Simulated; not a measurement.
Consider the redistribution: `C=C(Cl)[SiH2]C` + `C[O][In]([SH])[Cl]` → `C=C(Cl)[SiH2]S` + `C[O][In]([CH3])[Cl]`.

Program: an electronic-structure code. Geometries: PBE0-D4/def2-TZVP. ΔE: electronic, gas phase. CCSD(T)/CBS is the MP2 limit (def2-TZVPP, def2-QZVPP) plus CCSD(T) − MP2 in def2-TZVPP, frozen cores. DFT in def2-TZVPP. Elements past krypton have def2 core potentials. For In outer-core shells are correlated without core-valence functions, which leaves a few kJ/mol of doubt a bond. Each species was taken in one conformer, which may not be the lowest.

(1) Is it downhill or uphill in electronic energy at CCSD(T)/CBS, and by how much? (Best estimate.)

(2) What do these levels give: r2SCAN-D4, PBE0-D4, ωB97M-V, HF/def2-TZVPP, CCSD(T)/def2-TZVPP, HF/def2-QZVPP? (Estimate.)

Largest T1 diagnostic among the species: 0.015.

## Answers

(1) The calculation gave: Uphill: ΔE = +7.8 kcal/mol.

(2) Computed: r2SCAN-D4 8.4, PBE0-D4 8.0, ωB97M-V 8.2, HF/def2-TZVPP 10.9, CCSD(T)/def2-TZVPP 7.9, HF/def2-QZVPP 10.8 kcal/mol.

In def2-TZVPP, CCSD(T) changes the Hartree–Fock value by −3.0 kcal/mol (the triples alone add −0.3 kcal/mol) and MP2 changes it by −3.8 kcal/mol.

Wall-clock times of runs on species here (9 to 12 atoms): PBE0-D4/def2-TZVPP single point (4 runs), 3.3 to 3.9 s each; CCSD(T)/def2-TZVPP single point (4 runs), 2.4 to 5.1 min each. They ran on 4 threads of AMD EPYC 7R43 or Arm Neoverse V2. The hosts were shared, and the program was a development build.
